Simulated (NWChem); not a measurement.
System: CH₃BO; SMILES of its parts B.[C-]#[O+]

```xyz
6

B      0.0000     0.0000    -1.3336
H     -0.2590    -1.1520    -1.6412
H     -0.8682     0.8003    -1.6412
H      1.1272     0.3518    -1.6412
O      0.0000     0.0000     1.3175
C      0.0000     0.0000     0.1856
```
Atoms are numbered in this order, from 1.

Results from NWChem. Geometry optimised at PBE0/def2-SVP; all other runs use it. Pople sets run with spherical d functions. Vzz has the sign of the potential's second derivative.

```tsv
quantity	level	value
−ε(HOMO) (eV)	CAM-B3LYP/6-31G*	[?]
Vzz O5 (a.u.)	B3LYP/6-31G*	-0.115
highest occupied level (eV)	PW91/def2-TZVP	-8.32
first state with f > 0.002 (eV), C K edge, unshifted	B3LYP/def2-TZVP, TDA	[?]
dipole (D)	PBE0/def2-SVP	[?]
highest harmonic frequency (cm⁻¹)	PBE0/def2-SVP	2558
```

Fill in the missing entries.


- −ε(HOMO) (eV), value: 10.75
- first state with f > 0.002 (eV), C K edge, unshifted, value: 276.8
- dipole (D), value: 1.49
